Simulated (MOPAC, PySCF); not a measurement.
C₂H₉BSi, SMILES `B(C)(C)[SiH3]`, neutral singlet in the gas phase. 

Z-matrix (Å, degrees):
```
B
C 1 1.5633
H 2 1.0914 1 115.22
H 2 1.0933 3 109.64 1 130.45
H 2 1.1022 3 105.59 4 113.96
C 1 1.5635 2 120.38 3 149.06
H 6 1.0918 1 115.49 2 150.98
H 6 1.0933 7 109.63 1 130.71
H 6 1.1023 7 105.49 8 114.00
Si 1 2.0307 2 120.49 3 -32.94
H 10 1.4867 1 113.97 2 28.38
H 10 1.4873 11 107.95 1 -125.70
H 10 1.4910 11 107.14 12 -114.72
```
Charge 0, multiplicity 1.

All levels are single points at this geometry (B3LYP-D3(BJ)/def2-TZVP); Pople sets use spherical d functions. Orbital energies aren't observables, and empty levels follow the basis.

| level | HOMO (eV) | LUMO (eV) | gap (eV) | dipole (D) | vertical IE, Delta-SCF (eV) |
|---|---|---|---|---|---|
| ωB97X-D3(BJ)/def2-TZVP in PySCF | -10.00 | 0.84 | 10.85 | 1.33 | – |
| B3LYP/3-21G in PySCF | -7.34 | -1.14 | 6.20 | 1.43 | – |
| B3LYP/6-311+G** in PySCF | -7.45 | -1.50 | 5.95 | 1.32 | – |
| B3LYP/6-31G* in PySCF | -7.24 | -1.20 | 6.04 | 1.45 | 9.52 |
| B3LYP/LANL2DZ in PySCF | -7.39 | -1.09 | 6.30 | 1.36 | – |
| BP86/6-31G* in PySCF | -6.32 | -2.07 | 4.25 | 1.52 | – |
| M06-2X/6-31G* in PySCF | -8.60 | -0.13 | 8.47 | 1.37 | – |
| PBE/6-31G* in PySCF | -6.21 | -2.00 | 4.21 | 1.53 | 9.24 |
| HF/3-21G in PySCF | -10.44 | 2.59 | 13.03 | 1.36 | – |
| HF/6-31G* in PySCF | -10.43 | 2.64 | 13.07 | 1.31 | 9.11 |
| HF/STO-3G in PySCF | -8.72 | 6.93 | 15.65 | 0.71 | – |
| AM1 in MOPAC | -9.89 | 0.94 | 10.84 | 0.90 | – |
| PM7 in MOPAC | -9.87 | -0.52 | 9.36 | 0.92 | – |
